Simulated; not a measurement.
Predict a relaxed structure of (MeBe-mu-H)2 (C2H8Be2), charge 0, singlet, at PBE-D4/def2-TZVP.


```xyz
12

Be    0.928    0.196    0.343
C     2.472    0.509    0.951
H    -0.014   -0.940    0.547
Be   -0.932   -0.178   -0.343
C    -2.472   -0.507   -0.952
H     0.010    0.957   -0.547
H     3.023    1.275    0.383
H     3.104   -0.393    0.992
H     2.408    0.878    1.991
H    -2.393   -1.050   -1.912
H    -3.059    0.401   -1.164
H    -3.075   -1.147   -0.288
```
 This is one stationary point.

Timing: a run of the PBE-D4/def2-TZVP relaxation behind this (12 atoms in its input) needed 6 s on 2 threads of Arm Neoverse V1. The host was shared with other jobs. The program was a development build.
